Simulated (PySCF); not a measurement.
PySCF was given this input:
```python
from pyscf import gto, scf, dft

mol = gto.M(
    atom='''
C    -0.05774864    0.65750333    0.00623833
O    -0.03498085   -0.74857812   -0.00758921
H    -1.10610419    0.95010140    0.00407242
H     0.88017380   -1.04794998   -0.00613415
H     0.42182552    1.06188832    0.90433371
H     0.43044352    1.07956523   -0.87898825
''',
    basis='cc-pvdz',
    verbose=4,
)

mf = dft.RKS(mol)
mf.xc = 'pbe0'
mf.kernel()
```

Task: What is the computed nuclear repulsion energy (PBE0/cc-pVDZ (PySCF))?

Result: 40.5175 Eh

Task: What is the computed Mulliken (on the basis functions themselves) charges in atom order (PBE0/cc-pVDZ)?

Result: C1 0.05, O2 -0.30, H3 0.05, H4 0.14, H5 0.03, H6 0.03

Task: What total energy does PBE0/cc-pVDZ give?

Result: -115.589813 Ha

Task: Predict the HOMO energy from PBE0/cc-pVDZ.

Result: -7.45 eV

Task: Predict the dipole moment from PBE0/cc-pVDZ.

Result: 1.56 D

Task: Predict the number of basis functions from PBE0/cc-pVDZ.

Result: 48
